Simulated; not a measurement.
Input (wB97X/def2-TZVPD):

Input:
```yaml
crystal:
  periodic: [false, false, false]
  atoms:
    - {symbol: Sn, position_ang: [0.00977870, -0.00779143, 0.36180530]}
    - {symbol: F, position_ang: [0.71090659, 1.33897926, -0.99659424]}
    - {symbol: F, position_ang: [-0.76523270, -1.29569354, -1.01343518]}
basis:
  gaussian:
    orbitals: def2-TZVPD
hamiltonian:
  xc: {name: wB97X}
```

End of the output:

```
integrals: 0.07 GiB planned
843 factors; their error is unknown
integrals: 0.10 GiB planned
227 factors; integrals over basis functions are off by at most 2.3e-5 eV
mean field: 0.58 GiB planned
mean field evaluation 1: about -11264.0669 eV, gradient 5.9e1 eV
mean field evaluation 2: about -11254.9352 eV, gradient 1.0e2 eV
mean field evaluation 4: about -11269.9887 eV, gradient 1.0e0 eV
mean field evaluation 8: about -11270.0419 eV, gradient 2.2e-2 eV
mean field evaluation 16: about -11270.0420 eV, gradient 2.0e-5 eV
mean field -11270.04195193 eV, -414.1664026245 hartree, gradient 1.2e-5 eV, S^2 0.000000; 0 other end points of the search recorded, 0 dependent functions left out
reference -11270.04191182 eV, -414.1664011507 hartree; 20, 20 occupied and 116, 116 virtual orbitals, 843 factors
Total energy: -11270.04191182 eV, -414.1664011507 hartree
```
